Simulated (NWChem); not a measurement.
System: BH₄OCl; SMILES of its parts BCl.O

```xyz
7

B      0.8292    -0.4397     0.0000
H      1.4144    -0.6451    -1.0391
H      1.4144    -0.6451     1.0391
Cl    -0.1418     1.1276     0.0000
O     -0.3435    -1.6020     0.0000
H     -0.9079    -1.4319    -0.7711
H     -0.9079    -1.4319     0.7711
```
Atoms are numbered in this order, from 1.

All runs: NWChem. Structure relaxed at the PBE0/def2-SVP level. LC-ωPBE (HJS hole) with def2-SVP; x = 1 − exp(−ω/0.25 bohr⁻¹) is a scale chosen for this fit.

| row | x | −ε(HOMO) (eV) |
|---|---|---|
| ω = 0.05 | 0.181 | 6.75 |
| ω = 0.25 | 0.632 | withheld |
| ω = 0.35 | 0.753 | 9.95 |
| ω = 0.40 | 0.798 | 10.25 |
| ω = 0.50 | 0.865 | 10.72 |

Task: Fit a straight line of the last column on the one before it, predict the withheld value, and compare with the run.

Result: 
1. Means of the 4 shown rows: x = 0.6492, y = 9.418. Slope Σ(x − x̄)(y − ȳ)/Σ(x − x̄)² = 1.709/0.2987 = 5.722; intercept 5.702.
2. The shown rows scatter about the line by 0.047 (root mean square); the largest residual is +0.07, at ω = 0.50.
3. At x = 0.632 (ω = 0.25; inside the shown range) the line gives 9.32.
4. The run gives 9.18, -0.14 from the line, 3.0 times the scatter.
